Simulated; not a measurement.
The numbers below are computed, except where a source is named.
Ionisation of U30+, [Kr] 4d10 4f14 5s2, to U31+, [Kr] 4d10 4f14 5s1, under several functionals. Scalar-relativistic Kohn-Sham, spin-unpolarised, spherical densities, point nucleus; a radial shooting solver on a logarithmic mesh with Libxc functionals.

functional	E(U30+) (hartree)	Exc (hartree)	IE (eV)	-e(HOMO) (eV)	<r> HOMO (bohr)	IE error (eV)
LDA (Slater exchange, VWN5 correlation)	-27566.5480	-424.7590	1064.1	1046.3	0.6118	-5.9
exchange-only B88	-27578.7705	-436.8265	1061.8	1044.0	0.6122	-8.2
OLYP	-27589.5095	-447.8595	1062.8	1045.1	0.6115	-7.2
PBE	-27581.0167	-439.1170	1063.1	1045.2	0.6123	-6.9
HCTH/407	-27593.9806	-452.4901	1064.1	1046.6	0.6102	-5.9
BP86	-27583.6642	-441.7433	1062.9	1045.2	0.6116	-7.1
PBEsol	-27574.1270	-432.2788	1062.9	1045.1	0.6119	-7.1

NIST Atomic Spectra Database: 1070 eV (theoretical). Closest: LDA (Slater exchange, VWN5 correlation). The Delta-SCF values span 2.33 eV, the total energies 27.43 hartree. The highest occupied level is 5s. Spin polarisation and multiplet splitting are left out, so open shells lie too high by an amount that depends on their filling.

Beside tabulated values, note that spin-unpolarised runs miss the spin-polarisation part of the exchange energy of open shells, and scalar-relativistic runs lack spin-orbit coupling.

Timing: 14 timed runs behind this took 0.14 to 0.16 s of wall time each (median 0.14 s), on one thread (processor not recorded).
